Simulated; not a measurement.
Ionisation ladder of germanium, from Ge XXIII to Ge XXXII. Each ion is in the ground configuration listed by NIST, and IE = E(next ion) - E(this ion), with E = 0 for the bare nucleus. Method: scalar-relativistic Kohn-Sham, r2SCAN, spin-polarised, spherical densities, finite nucleus; open shells are filled with parallel spins first; meta-GGA in the generalised Kohn-Sham scheme; Fermi nuclear charge, rms radius 4.0742 fm; computed with a radial shooting solver on a logarithmic mesh with Libxc functionals.

species    configuration  IE, Delta-SCF (eV)  -e(HOMO) (eV)     HOMO  IE, NIST (eV)       kind  error (eV)
Ge XXIII            [Ne]              2195.9         2137.1       2p         2178.2       exp.       +17.7
Ge XXIV     [He] 2s2 2p5              2314.0         2255.4  2p down           2304  semi-emp.       +10.0
Ge XXV      [He] 2s2 2p4              2429.5         2372.8  2p down           2439  semi-emp.        -9.5
Ge XXVI     [He] 2s2 2p3              2606.6         2543.3    2p up           2575  semi-emp.       +31.6
Ge XXVII    [He] 2s2 2p2              2733.2         2670.4    2p up           2737  semi-emp.        -3.9
Ge XXVIII   [He] 2s2 2p1              2857.1         2796.3    2p up           2882  semi-emp.       -24.8
Ge XXIX         [He] 2s2              3068.1         3026.4       2s           3074  semi-emp.        -5.9
Ge XXX          [He] 2s1              3194.8         3152.7    2s up         3194.3     theory        +0.5
Ge XXXI             [He]             13577.0        13396.5       1s        13557.4     theory       +19.6
Ge XXXII             1s1             14128.1        13944.4    1s up        14119.4     theory        +8.6

Reference values: NIST Atomic Spectra Database (exp. = measured, semi-emp. = semi-empirical, theory = theoretical value adopted there). The ionisation energy per charge of the ion left behind rises most, in proportion, at Ge XXXI ([He]), from 106.49 to 437.97 eV. Against the entries that are not theoretical the mean signed error is +0.1 % and the largest +1.2 %. Open shells are spherical and high-spin; term and fine-structure splittings are not resolved.

Time and hardware: 10 timed runs behind this took 0.02 to 0.09 s of wall time each (median 0.06 s), on one thread (processor not recorded).
